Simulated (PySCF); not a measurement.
**A survey of 19F NMR shifts**

No relativistic terms, one averaged value for each set of equivalent atoms, gas phase, a single conformation. σ from GIAO-PBE0/pcSseg-1; GFN2-xTB geometry; PySCF 2.14.

Shieldings were converted by a linear fit to measured shifts: 19F: δ = 146.13 − 0.903σ +14.6 on sp3 carbon (rms 6.0 ppm, 223 shifts, 7.0 ppm with the 5 outliers that the fit left out vs CFCl3, solution or neat liquid). Occasional misses reach two or three times the rms, and more in compound classes unlike the fitted ones.

(1) Give the 19F shifts of `N#C[C@@H]1[SiH2][C@@H]([SiH3])C/C1=C/F`.

(2) Order these by 19F shift, lowest first.
A. C=C(C)[SiH2]/C(F)=C\[SiH2]C#N
B. F[C@H]([SiH3])[SiH2]CCl
C. C=C(C)[SiH2]/C(F)=C/[SiH2]C#N
D. N#C[C@@H]1[SiH2]CC[SiH2]/C1=C/F
E. Fc1cccc([SiH2]N[SiH3])c1
F. O=C=C(F)CC[SiH3]

## Answers

(1) 
```csv
compound,environment,δ (ppm)
N#C[C@@H]1[SiH2][C@@H]([SiH3])C/C1=C/F,vinylic fluorine,-119.6
```

(2) F (-296.9 ppm, vinylic fluorine), B (-265.7 ppm, fluorine on an sp3 carbon), E (-111.8 ppm, aryl fluorine), D (-94.0 ppm, vinylic fluorine), C (-64.6 ppm, vinylic fluorine), A (-35.8 ppm, vinylic fluorine).

Cost: 7 timed runs behind this (PBE0/pcSseg-1 NMR shielding; inputs of 14 to 20 atoms) needed 27 s to 2 min of wall time each (median 1.7 min), on one thread of Arm Neoverse N1 or Arm Neoverse V1. The hosts were shared with other jobs.
